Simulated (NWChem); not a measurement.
```json
[
 {"": "A", "SMILES": "[SH][GaH2]", "formula": "GaH3S", "geometry optimised at": "PBE0/def2-SVP"},
 {"": "B", "SMILES": "[SH][Pb][Cl]", "formula": "PbHSCl, singlet", "geometry optimised at": "PBE-D3(BJ)/def2-SVP"},
 {"": "C", "SMILES": "[NH]=[Mo](=[O])([SH])[SH]", "formula": "MoNH3S2O", "geometry optimised at": "PBE0/def2-SVP"},
 {"": "D", "SMILES": "C(=C)(F)C(F)=C", "formula": "C4H4F2", "geometry optimised at": "B3LYP/6-31G* (spherical d)"}
]
```

### Question
Rank by dipole moment, lowest first, as NWChem gives it at PBE/def2-SVP; def2 core potentials past Kr. Flexible species stand in one conformer each, which need not be the lowest.

### Answer
D (0.00 D), C (0.36 D), A (1.06 D), B (4.35 D)
